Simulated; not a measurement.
Effect of the nuclear size on the radium ion Ra3+, [Hg] 6p5. Method: Dirac Kohn-Sham, PBE, spin-unpolarised, spherical densities, finite nucleus; open shells fill j = l - 1/2 first; Fermi nuclear charge, rms radius 5.7211 fm; computed with a radial shooting solver on a logarithmic mesh with Libxc functionals. The rms radius is varied about that value; shifts are against it.

[
 {"rms radius (fm)": "4.7771", "total energy shift (eV)": "-75.3", "density at nucleus (e/bohr^3)": "4.861e+06", "1s1/2 shift (meV)": "-29500", "2s1/2 shift (meV)": "-4760", "5p1/2 shift (meV)": "-0.525", "6s1/2 shift (meV)": "-12.2", "6p1/2 shift (meV)": "0.442", "6p3/2 shift (meV)": "1.33", "7s1/2 (empty) shift (meV)": "-2.70"},
 {"rms radius (fm)": "5.3664", "total energy shift (eV)": "-29.1", "density at nucleus (e/bohr^3)": "4.581e+06", "1s1/2 shift (meV)": "-11400", "2s1/2 shift (meV)": "-1840", "5p1/2 shift (meV)": "-0.206", "6s1/2 shift (meV)": "-4.73", "6p1/2 shift (meV)": "0.170", "6p3/2 shift (meV)": "0.514", "7s1/2 (empty) shift (meV)": "-1.04"},
 {"rms radius (fm)": "5.7211", "total energy shift (eV)": "0", "density at nucleus (e/bohr^3)": "4.434e+06", "1s1/2 shift (meV)": "0.000", "2s1/2 shift (meV)": "0.000", "5p1/2 shift (meV)": "0.000", "6s1/2 shift (meV)": "0.000", "6p1/2 shift (meV)": "0.000", "6p3/2 shift (meV)": "0.000", "7s1/2 (empty) shift (meV)": "0.000"},
 {"rms radius (fm)": "5.9042", "total energy shift (eV)": "15.4", "density at nucleus (e/bohr^3)": "4.363e+06", "1s1/2 shift (meV)": "6020", "2s1/2 shift (meV)": "972", "5p1/2 shift (meV)": "0.111", "6s1/2 shift (meV)": "2.50", "6p1/2 shift (meV)": "-0.090", "6p3/2 shift (meV)": "-0.272", "7s1/2 (empty) shift (meV)": "0.551"},
 {"rms radius (fm)": "6.3161", "total energy shift (eV)": "50.8", "density at nucleus (e/bohr^3)": "4.215e+06", "1s1/2 shift (meV)": "19900", "2s1/2 shift (meV)": "3210", "5p1/2 shift (meV)": "0.371", "6s1/2 shift (meV)": "8.25", "6p1/2 shift (meV)": "-0.295", "6p3/2 shift (meV)": "-0.898", "7s1/2 (empty) shift (meV)": "1.82"}
]

Slopes of the eigenvalues against <r^2> in GHz/fm^2, as finite differences over the two radii next to the reference (eigenvalue slopes, not the field-shift constants of lines): 1s1/2 694000, 2s1/2 112000, 5p1/2 12.6, 6s1/2 288, 6p1/2 -10.4, 6p3/2 -31.3, 7s1/2 (empty) 63.5.

Cost: 5 timed runs behind this took 0.2 s of wall time each, on one thread (processor not recorded).
